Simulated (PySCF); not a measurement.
[Cr(CN)5]2- holds Cr(III), d3, at total charge -2. The structure is a PBE0-D3(BJ)/def2-SVP, IEF-PCM water geometry optimised for multiplicity 4; coordination square pyramidal, point group C4v, metal–donor distances 1.98–2.05 Å.

The d shell alone is too small an active space for [Cr(CN)5]2- (an active orbital has only 0.70 squared overlap with the free ion's shell): its levels, fitted parameters, g values and moments show what this model gives and aren't sound predictions.

```
11

Cr    0.0000    0.0000    0.0000
C     2.0479    0.0000   -0.1441
N     3.2119    0.0000   -0.2219
C    -2.0479    0.0000   -0.1441
N    -3.2119    0.0000   -0.2219
C     0.0000   -2.0479   -0.1441
N     0.0000   -3.2119   -0.2219
C     0.0000    2.0479   -0.1441
N     0.0000    3.2119   -0.2219
C     0.0000    0.0000    1.9771
N     0.0000    0.0000    3.1433
```

Method (PySCF 2.14, density fitting): CASSCF(3,5) with orbitals averaged over all microstates of the shell, strongly contracted NEVPT2 on the averaged canonical orbitals; basis x2c-TZVPall; spin-free X2C; IEF-PCM water; spin-orbit coupling by state interaction with the mean-field operator over all roots.

**Question.** What is the ground state?

**Answer.** 4B1 (S = 3/2, orbital degeneracy 1), orbital occupations from the lowest 1.0 1.0 1.0 0.0 0.0, by NEVPT2.

**Question.** List the excited states of the same spin.

**Answer.** By NEVPT2: 4E at 16385 cm⁻¹ (610 nm); 4A2 at 21574 cm⁻¹ (464 nm); 4B2 at 31256 cm⁻¹ (320 nm); 4E at 38222 cm⁻¹ (262 nm); 4E at 49236 cm⁻¹ (203 nm); 4A2 at 49873 cm⁻¹ (201 nm). The strongest, at 16385 cm⁻¹, has f = 1.5e-03.

**Question.** Which is the lowest state of another spin?

**Answer.** 2A1 at 15792 cm⁻¹ by NEVPT2; CASSCF alone puts it at 17985 cm⁻¹ above the same ground state.

**Question.** Give the fitted ligand-field and repulsion parameters.

**Answer.** At CASSCF level (the NEVPT2 levels don't fit a ligand-field model well): orbital energies 0, 0, 1389, 12024, 26578 cm⁻¹; B = 913 cm⁻¹; C = 3567 cm⁻¹; B over its free-ion value at the same level 0.790; rms of the fit 474 cm⁻¹; ζ = 239 cm⁻¹ (free ion 278).

**Question.** What magnetic behaviour follows?

**Answer.** The ground multiplet follows a spin Hamiltonian with S = 3/2, g = 1.973, 1.973, 1.986, D = 0.35 cm⁻¹, E/|D| = 0.00 (spin-orbit part alone); the lowest levels hold 100 % of the spin-free ground state. μeff is 3.85 μB at 300 K and 3.83 μB at 10 K; the spin-only value is 3.88 μB.

NEVPT2 lifts 4E from 14224 to 16385 cm⁻¹; on the d shell alone such lifts tend to overshoot. NEVPT2 on the d shell alone tends to put d–d bands too high for such charged or covalently bound ions.

The job took 81 s on one thread of Arm Neoverse V1 (shared host), with 358 basis functions and a peak of 1.6 GiB, launched as `OMP_NUM_THREADS=1 python lf_run.py task.json out`.
